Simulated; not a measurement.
Si(CF3)H3 (CH3F3Si), 8 atoms. Hardware: 2 threads of AMD EPYC 9R45 on a shared host.

Correlated methods freeze 9 core orbitals.

Task: How many basis functions does each of these runs have, and roughly what does it cost? PBE0-D4/def2-SVP, charge 0 singlet, relaxation, 4 steps; r2SCAN-D4/def2-TZVP, charge 0 singlet, energy, from earlier orbitals; HF/STO-3G, charge 0 singlet, energy; PBE0-D4/def2-TZVP, charge 0 singlet, energy, from earlier orbitals; HSE06-D4/def2-TZVP, charge 0 singlet, energy, from earlier orbitals; LC-ωPBE/def2-TZVP, charge 0 singlet, energy, from earlier orbitals; CCSD(T)/def2-SVP, charge 0 singlet, energy, from earlier orbitals; PBE0-D4/def2-SVP, charge 0 singlet, energy with a search over starts; revPBE-D4/def2-TZVP, charge 0 singlet, energy, from earlier orbitals; PBE-D4/def2-TZVP, charge 0 singlet, energy and forces, from earlier orbitals; MP2/def2-TZVP, charge 0 singlet, energy, from earlier orbitals; PBE0-D4/def2-SVP, charge 0 singlet, energy, from earlier orbitals.

Result: Other jobs shared the machine, so times can vary by a factor of up to 3. A dash marks memory too small to be measured apart from the calling script's.

| run | functions | fitting or Cholesky vectors | wall time | peak host memory (GiB) |
| --- | --- | --- | --- | --- |
| HF/STO-3G, charge 0 singlet, energy | 32 | 434 | 0.1 s | – |
| PBE0-D4/def2-SVP, charge 0 singlet, energy, from earlier orbitals | 89 | 859 | 0.65 s | – |
| PBE0-D4/def2-SVP, charge 0 singlet, energy with a search over starts | 89 | 859 | 0.85 s | – |
| revPBE-D4/def2-TZVP, charge 0 singlet, energy, from earlier orbitals | 179 | 1032 | 1.1 s | – |
| LC-ωPBE/def2-TZVP, charge 0 singlet, energy, from earlier orbitals | 179 | 1032 | 1.1 s | – |
| PBE-D4/def2-TZVP, charge 0 singlet, energy and forces, from earlier orbitals | 179 | 1032 | 1.2 s | – |
| MP2/def2-TZVP, charge 0 singlet, energy, from earlier orbitals | 179 | 1202 | 1.3 s | – |
| PBE0-D4/def2-TZVP, charge 0 singlet, energy, from earlier orbitals | 179 | 1048 | 1.4 s | – |
| HSE06-D4/def2-TZVP, charge 0 singlet, energy, from earlier orbitals | 179 | 1048 | 1.5 s | – |
| r2SCAN-D4/def2-TZVP, charge 0 singlet, energy, from earlier orbitals | 179 | 1032 | 1.7 s | – |
| CCSD(T)/def2-SVP, charge 0 singlet, energy, from earlier orbitals | 89 | 859 | 2.2 s | – |
| PBE0-D4/def2-SVP, charge 0 singlet, relaxation, 4 steps | 89 | 923 | 4 s | – |
